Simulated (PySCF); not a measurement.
Cl₅Mo (SMILES [Cl][Mo]([Cl])([Cl])([Cl])[Cl]), doublet (typed; the unrestricted solution is spin-contaminated), geometry from GFN2-xTB (such geometries of metal compounds can be far from the true shape) (all electrons, no relativity); HF/3-21G (PySCF).

A correct input:

Input for PySCF:
```python
from pyscf import gto, scf

mol = gto.Mole()
mol.atom = '''
    Mo    0.009243   -0.075487   -0.045030
    Cl    1.901611   -0.159479   -1.129223
    Cl    1.036312   -1.049119    1.838865
    Cl   -1.022186    0.933754   -1.907684
    Cl   -1.711183   -1.395689    0.201517
    Cl   -0.227391    1.857031    1.107776
'''
mol.basis = '3-21g'
mol.charge = 0
mol.spin = 1
mol.verbose = 5
mol.build()

mf = scf.UHF(mol)
mf.kernel()
```

It converges to -6243.12293 Eh.

Edit:
```diff
 mol.spin = 1
+mol.max_memory = 4
 mol.build()
```

### Question
Predict the outcome of the edited job.

### Answer
max_memory was typed in GB, but PySCF reads MB. The program accepts it and gives the same energy as the correct input, -6243.12293 Eh, so here the slip costs only time (roughly 26 s against 4 s, on shared cores).

Edit:
```diff
-mf = scf.UHF(mol)
+mf = scf.RHF(mol)
 mf.kernel()
```

### Question
What happens when this is run?

### Answer
A restricted method was typed for an open shell. The run ends without an error, but with the result of another method (restricted open-shell): -6243.04696 Eh against -6243.12293 Eh for the correct input (47.67 kcal/mol). Signs: <S^2> 0.75 in place of 0.85. The gap is large for so little spin contamination, and the charge distributions differ too (Mulliken charge on the two axial Cl: -0.12 in place of -0.26), so the two runs probably settled in different electronic states and the gap should not be read as the cost of the spin restriction alone.

Edit:
```diff
 mf = scf.UHF(mol)
-mf.kernel()
+mf.kernel
+print('E =', mf.e_tot)
```

### Question
Predict the outcome of the edited job.

### Answer
mf.kernel was named but not called. No SCF is run; the script ends without an error and prints an energy of 0.
